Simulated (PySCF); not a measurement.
sulfur atom (S), triplet.

Here is a job for PySCF.
```python
from pyscf import gto, scf

mol = gto.M(
    atom='''
S     0.000000    0.000000    0.000000
''',
    basis='6-31g**',
    charge=0,
    spin=2,
    verbose=4,
)

mf = scf.UHF(mol)
mf.kernel()
```

What is the computed total energy (HF/6-31G** (PySCF))?

-397.474636 Ha

Give the <S^2> at the level HF/6-31G**.

2.006

What number of basis functions does HF/6-31G** give?

18

These values belong to the state on which the SCF converged, which isn't shown to be the lowest.
